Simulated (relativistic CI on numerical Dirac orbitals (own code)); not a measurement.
## Sensitivity of the levels of Mc51+ to α and to the nuclear radius

These numbers are calculated, not measured: Dirac-Coulomb-Breit CI, separate exchange-only KLI orbitals for each configuration, derivatives by finite differences, unscaled Slater integrals, QED left out (own radial code, finite nucleus).

Configuration list (outside the closed core [Kr] 4d10 4f14): 5s²5p², 5s²5p5d, 5s5p³, 5s²5d², 5p⁴, 5s²5p5f, 5s5p²5d, 5s²5f². Levels of other configurations are missing.

With x = (α/α₀)² − 1 an excitation energy changes as ω = ω₀ + qx; K = 2q/ω₀ is the relative enhancement. Terms are leading LS components, so labels can repeat. The field-shift factor is F = δν/δ⟨r²⟩ for the transition from the lowest level.

Lowest level 5s²5p² ³P0.

```tsv
Level	ω₀ (cm⁻¹)	q (cm⁻¹)	F (GHz/fm²)
5s²5p² ³P1	2592242	4.84e+06	-12000
5s²5p² ¹D2	2621533	4.825e+06	-12000
5s5p³ ³P°2	3574651	5.036e+06	-47700
5s5p³ ¹P°1	3684973	4.994e+06	-46600
5s²5p5d ³F°2	4056986	4.938e+06	-11600
5s²5p5d ³D°1	4186842	4.875e+06	-12400
5s²5p5d ³P°2	4559448	5.384e+06	-11800
5s²5p5d ³F°3	4565539	5.381e+06	-11400
5s5p²5d ³D1	5038294	5.152e+06	-47700
5s5p²5d ³D2	5067473	5.144e+06	-47600
5s²5p² ³P2	5238987	9.666e+06	-24200
5s²5p² ¹S0	5308839	9.671e+06	-24200
5s5p²5d ³D3	5520850	5.599e+06	-47300
```

At this charge energies of transitions that change n are usually good to better than 1 %, and those within a shell (Δn = 0) to a few per cent.

Which transition from the lowest level has the largest |K|?

5s²5p² ³P1 at 2592242 cm⁻¹, K = 3.73.
